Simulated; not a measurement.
Compare A (`OC1([SiH3])CC1`) with its isomer B (`CO/C=C/[SiH3]`).

Computed with an electronic-structure code on PBE0-D4/def2-TZVP structures; ΔE is electronic, products minus reactants. CCSD(T)/CBS adds triple-zeta CCSD(T) − MP2 to the extrapolated MP2 energy (def2 sets, frozen cores). DFT in def2-TZVPP. B3LYP here is the variant with VWN-RPA as its local correlation; programs differ in this. Each species was taken in one conformer, which may not be the lowest.

Problem. Which is lower in electronic energy at CCSD(T)/CBS, and by how much? (An estimate is asked.)

Solution. The calculation gave: B, by 5.3 kcal/mol.

Problem. Give E(B) − E(A) in kcal/mol with B2PLYP, PBE0-D4, CCSD/def2-TZVPP, CCSD(T)/def2-TZVPP, B3LYP-D4, PBE-D4, HF/def2-TZVPP. (An estimate is asked.)

Solution. The calculation gave: B2PLYP -7.8, PBE0-D4 -3.1, CCSD/def2-TZVPP -5.4, CCSD(T)/def2-TZVPP -5.8, B3LYP-D4 -8.6, PBE-D4 -5.0, HF/def2-TZVPP -10.4. None reverses the order clearly.

Largest T1 diagnostic: 0.013.

The D4 term adds +0.7 kcal/mol with B3LYP and +0.4 kcal/mol with PBE0; it sums over pairs of atoms, weighted by their polarisabilities, and B3LYP, whose exchange is more repulsive, gets the larger term. From PBE to PBE0 (25 % exact exchange), in def2-TZVPP and without D4, E(B) − E(A) moves by +1.9 kcal/mol.

Wall times of runs on species here (13 atoms): PBE-D4/def2-TZVPP single point (2 runs), 1.8 to 2.9 s each; B3LYP-D4/def2-TZVPP single point (2 runs), 3.7 to 5.5 s each; PBE0-D4/def2-TZVP relaxation (2 runs), 18 to 22 s each; PBE0-D4/def2-TZVP vibrational analysis, 2.7 min. They ran on 4 threads of Arm Neoverse V2 or Intel Xeon Platinum 8488C. The hosts were shared, and the program was a development build.
